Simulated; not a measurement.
Reactions of `B[SiH2]Cl`.

Calculated with an electronic-structure code (gas phase, PBE0-D4/def2-TZVP geometries, no zero-point term in ΔE). CCSD(T)/CBS adds triple-zeta CCSD(T) − MP2 to the extrapolated MP2 energy (def2 sets, frozen cores). This one scheme is used for every species, atoms too. Functionals use def2-TZVPP. Open shells (•) are unrestricted, without spin–orbit coupling. Spin–orbit coupling would lower the free atoms: a little for B, Cl, Si. def2 core potentials past Kr. Bonds to Sn, Te are less sure, by a few kJ/mol each and by 10 to 20 or more in all where they break to atoms, as the def2 sets lack core-valence functions. Each species was taken in one conformer, which may not be the lowest.

| reaction | CCSD(T)/CBS(def2) (kJ/mol) |
| --- | --- |
| `B[SiH2]Cl` + `OCCO` → `BOCCO` + `[SiH3]Cl` | -163 |
| `B[SiH2]Cl` + `NC[TeH]` → `BNC[TeH]` + `[SiH3]Cl` | -183 |
| `B[SiH2]Cl` + `C=C(N)O` → `BOC(=C)N` + `[SiH3]Cl` | ? |
| `B[SiH2]Cl` + `F[SiH]([SiH3])O[SiH3]` → `F[SiH]([SiH3])[SiH2]Cl` + `BO[SiH3]` | ? |
| `B[SiH2]Cl` + `BNC` → `BN(C)[SiH2]Cl` + BH₃ | ? |
| `B[SiH2]Cl` + `CCO` → `B[SiH2]OCC` + HCl | 9 |
| `B[SiH2]Cl` + `S[SiH](Cl)Cl` → `Cl[SiH2]S[SiH](Cl)Cl` + BH₃ | -83 |
| `B[SiH2]Cl` → B• + Cl• + 4 H• + Si• | 2104 |
| `B[SiH2]Cl` + `C=N` → `B[SiH2]C=N` + HCl | 105 |
| `B[SiH2]Cl` + `CC[NH][SnH3]` → `Cl[SiH2][SnH3]` + `BNCC` | -212 |

Question: Fill in the missing values. (An estimate is asked.)

Answer: Computed: `B[SiH2]Cl` + `C=C(N)O` → `BOC(=C)N` + `[SiH3]Cl`: -147.8 kJ/mol; `B[SiH2]Cl` + `F[SiH]([SiH3])O[SiH3]` → `F[SiH]([SiH3])[SiH2]Cl` + `BO[SiH3]`: -29.5 kJ/mol; `B[SiH2]Cl` + `BNC` → `BN(C)[SiH2]Cl` + BH₃: -67.4 kJ/mol.

Largest T1 diagnostic: 0.014, for `BOC(=C)N`.

Wall times of runs on species here (2 to 14 atoms): PBE0-D4/def2-TZVPP single point (24 runs), 0.2 to 8.5 s each on 2 to 4 threads, plus one NVIDIA H100 GPU for one of the runs; PBE0-D4/def2-TZVP vibrational analysis (18 runs), 1.5 s to 3.8 min each on 2 to 4 threads. They ran on various AMD EPYC, Arm Neoverse and Intel Xeon processors (where recorded). Some hosts and some GPUs were shared, and the program was a development build.
